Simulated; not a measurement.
C3H10Ge (`[CH3][GeH]([CH3])[CH3]`) from Hartree–Fock to CCSD(T)

```xyz
14

C     1.047    1.152    1.005
Ge    0.315    0.019   -0.412
C    -1.456    0.666   -0.933
C     0.191   -1.831    0.214
H     2.039    0.807    1.302
H     1.131    2.187    0.667
H     0.397    1.128    1.882
H     1.255    0.075   -1.640
H    -2.136    0.636   -0.078
H    -1.876    0.046   -1.727
H    -1.402    1.694   -1.293
H     1.174   -2.209    0.500
H    -0.468   -1.892    1.082
H    -0.211   -2.477   -0.569
```

Charge 0, multiplicity 1. Correlated methods include outer-core shells of Ge, which these sets cover unevenly. Scalar relativity is left out up to krypton. The geometry is a stationary point of PBE0-D4/def2-TZVP. Frozen core, restricted reference.

```json
{"basis": "def2-SVP", "HF (Eh)": "-2194.45794", "MP2 corr.": "?", "CCSD corr.": "-0.72954", "(T)": "?", "CCSD(T) total": "?"}
{"basis": "def2-TZVPP", "HF (Eh)": "-2194.85522", "MP2 corr.": "?", "CCSD corr.": "-0.85634", "(T)": "?", "CCSD(T) total": "?"}
{"basis": "def2-QZVPP", "HF (Eh)": "-2194.90257", "MP2 corr.": "-1.10624", "CCSD corr.": "–", "(T)": "–", "CCSD(T) total": "–"}
```

Problem. Fill in the withheld values. (An estimate is asked.)

Solution. The program gave: def2-SVP MP2 corr.: -0.67798; def2-SVP (T): -0.02060; def2-SVP CCSD(T) total: -2195.20808; def2-TZVPP MP2 corr.: -0.80968; def2-TZVPP (T): -0.03158; def2-TZVPP CCSD(T) total: -2195.74314.

Wall times of runs on this molecule (14 atoms): PBE0-D4/def2-SVP single point, 0.9 s; PBE0-D4/def2-TZVPP single point, 2.6 s; PBE0-D4/def2-QZVPP single point, 8 s; PBE0-D4/def2-TZVP relaxation, 10 s; PBE0-D4/def2-TZVP vibrational analysis, 2.5 min; CCSD(T)/def2-TZVPP single point, 2.8 min. They ran on 4 threads of Intel Xeon Platinum 8488C. The hosts were shared with other jobs. The program was a development build.
